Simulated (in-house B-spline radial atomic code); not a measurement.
Spin-orbit splittings of orbital energies (j = l + 1/2 less j = l - 1/2) and ratios of mean radii (lower j over upper j) along the 80-electron series, configuration [Xe] 4f14 5d10 6s2. Computed with an all-electron radial atomic-structure program (B-spline basis): Dirac-Hartree-Fock, average of the configuration, finite nuclei.

```json
{"ion": "Bk17+", "Z": "97", "splitting of 4p (eV)": "320.53", "radius ratio of 4p": "0.88908", "splitting of 5d (eV)": "13.572", "radius ratio of 5d": "0.97141", "splitting of 4f (eV)": "15.665", "radius ratio of 4f": "0.98409"}
{"ion": "Cf18+", "Z": "98", "splitting of 4p (eV)": "?", "radius ratio of 4p": "?", "splitting of 5d (eV)": "?", "radius ratio of 5d": "?", "splitting of 4f (eV)": "?", "radius ratio of 4f": "?"}
{"ion": "Es19+", "Z": "99", "splitting of 4p (eV)": "361.4", "radius ratio of 4p": "0.88389", "splitting of 5d (eV)": "15.847", "radius ratio of 5d": "0.97098", "splitting of 4f (eV)": "17.751", "radius ratio of 4f": "0.98358"}
{"ion": "Fm20+", "Z": "100", "splitting of 4p (eV)": "?", "radius ratio of 4p": "?", "splitting of 5d (eV)": "?", "radius ratio of 5d": "?", "splitting of 4f (eV)": "?", "radius ratio of 4f": "?"}
{"ion": "Md21+", "Z": "101", "splitting of 4p (eV)": "406.91", "radius ratio of 4p": "0.87845", "splitting of 5d (eV)": "18.363", "radius ratio of 5d": "0.97046", "splitting of 4f (eV)": "20.035", "radius ratio of 4f": "0.98305"}
{"ion": "No22+", "Z": "102", "splitting of 4p (eV)": "431.56", "radius ratio of 4p": "0.87563", "splitting of 5d (eV)": "19.716", "radius ratio of 5d": "0.97017", "splitting of 4f (eV)": "21.255", "radius ratio of 4f": "0.98277"}
```

Question: Fill in the row of Cf18+.

Answer: splitting of 4p (eV): 340.41; radius ratio of 4p: 0.88652; splitting of 5d (eV): 14.68; radius ratio of 5d: 0.97121; splitting of 4f (eV): 16.684; radius ratio of 4f: 0.98384.

Question: Fill in the row of Fm20+.

Answer: splitting of 4p (eV): 383.54; radius ratio of 4p: 0.88121; splitting of 5d (eV): 17.074; radius ratio of 5d: 0.97073; splitting of 4f (eV): 18.868; radius ratio of 4f: 0.98332.

Question: With what power of Z does the column «splitting of 4f (eV)» change over this range?

Answer: A fit of the logarithm of its size against log Z from Z = 97 to 102 has slope 6.07. An unscreened hydrogenic electron would give 4 at low Z; screening makes the apparent power larger near the neutral end, and relativity raises it again at high Z.

Timing: 6 timed runs behind this took 1 to 1.4 s of wall time each (median 1.2 s), on one thread (processor not recorded).
